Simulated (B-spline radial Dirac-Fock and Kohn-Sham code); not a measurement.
Neutral francium: differential elastic cross section for electrons at 239 eV

The computed values come from a B-spline atomic structure program: relativistic (Dirac) partial waves in the static field of the Dirac-Fock atom with Furness-McCarthy exchange, without polarisation or absorption potentials. Below a few hundred eV the neglected polarisation potential matters, most of all at small angles.

```csv
θ (°),dσ/dΩ (a₀²/sr),Sherman function
0,226,0.000
0.5,224,0.000
1,220,0.000
2,202,-0.001
4,149,-0.001
8,63.2,-0.001
12,31.8,0.004
16,20.3,0.015
24,10.3,0.042
32,3.78,0.071
45,0.551,-0.236
60,1.98,-0.076
75,0.616,0.040
90,0.0813,0.227
105,0.216,-0.222
120,0.172,-0.227
135,0.286,-0.020
150,0.0121,-0.181
165,0.490,-0.017
180,1.19,0.000
```

Q: What integrated cross sections go with this distribution?

A: The total elastic cross section is 27.0 a₀², the first transport cross section 5.25 a₀² and the second, weighted with (3/2) sin²θ, 8.84 a₀². The mean deflection is ⟨1 − cos θ⟩ = 0.195, and 4.8 % of the collisions scatter beyond 90°.

On this grid of angles the cross section has minima near 45°, 90°, 120°, 150°, from interference among the few low partial waves with large phase shifts.

Phase shifts modulo π (rad) for κ = −1 to −5: 1.045, -1.355, -0.782, -0.641, -0.753.
